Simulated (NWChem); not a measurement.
```csv
,SMILES,formula,geometry optimised at
A,[SiH3][GaH][SiH3],GaSi2H7,B3LYP/6-31G* (spherical d)
B,C[Te]N,CH5NTe,PBE0/def2-SVP
C,C(C[SiH2]Cl)=O,C2H5ClOSi,PBE0/def2-SVP
D,[OH2]->[AgH],AgH3O,PBE-D3(BJ)/def2-SVP
```

Rank by dipole moment, lowest first, as NWChem gives it at M06-L/def2-SVP; def2 core potentials past Kr. Flexible species stand in one conformer each, which need not be the lowest.

A (0.15 D), B (1.88 D), C (2.38 D), D (5.85 D)
